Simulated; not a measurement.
Input:

Input:
```yaml
crystal:
  periodic: [false, false, false]
  atoms:
    - {symbol: Mg, position_ang: [0.00044284, 0.00155158, 0.00008705]}
    - {symbol: O, position_ang: [-0.16881874, -0.05431306, 1.76260046]}
    - {symbol: O, position_ang: [0.16692240, 0.04766886, -1.76297324]}
    - {symbol: H, position_ang: [0.14554465, -0.17160218, 2.65193648]}
    - {symbol: H, position_ang: [-0.13568805, 0.20613678, -2.64999887]}
basis:
  gaussian:
    orbitals: def2-TZVPP
magnetization: {spin_polarized: false}
correlation: {method: ccsd_t, electrons: outside_noble_gas}
```

Predict the final energy.

-351.20555 Eh (CCSD(T)/def2-TZVPP). The basis has 122 functions.
